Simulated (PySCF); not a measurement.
One ligand changed at a time: L-Cu-X. All species are isolated molecules in the gas phase. One relaxed conformer stands for each flexible species; it need not be the lowest. Multiplicities are imposed; where one is given, others were not computed.

A: L = CNH, X = OH
B: L = CO, X = H ([Cu(CO)(H)])
C: L = NH3, X = Cl ([Cu(NH3)(Cl)])
D: L = H2O, X = F ([Cu(H2O)(F)])

Put the candidates in order of charge on the central atom (meta-Löwdin), lowest first, for PBE-D3(BJ)/def2-TZVP // TPSS-D3(BJ)/def2-SVP in PySCF.

B (0.39 e), C (0.45 e), D (0.56 e), A (0.64 e)
